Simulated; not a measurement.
Input:

Input:
```yaml
crystal:
  periodic: [false, false, false]
  atoms:
    - {symbol: C, position_ang: [-0.41597819, 0.01598648, -0.01323908]}
    - {symbol: C, position_ang: [0.81748874, 0.02013170, 0.00421100]}
    - {symbol: H, position_ang: [1.88946898, 0.02518774, 0.01507812]}
    - {symbol: H, position_ang: [-1.10517978, 0.87425604, -0.02536848]}
    - {symbol: H, position_ang: [-1.10281958, -0.84416833, -0.00313766]}
basis:
  gaussian:
    orbitals: def2-TZVP
hamiltonian:
  xc: b3lyp
  dispersion: d3bj
total_charge: 1
relax: {f_tol: 0.002, max_steps: 150}
```

**Question.** Which total energy does the run end on?

**Answer.** -77.62008 Eh (B3LYP-D3(BJ)/def2-TZVP). The basis has 80 functions.

It need not be the lowest isomer of its formula.
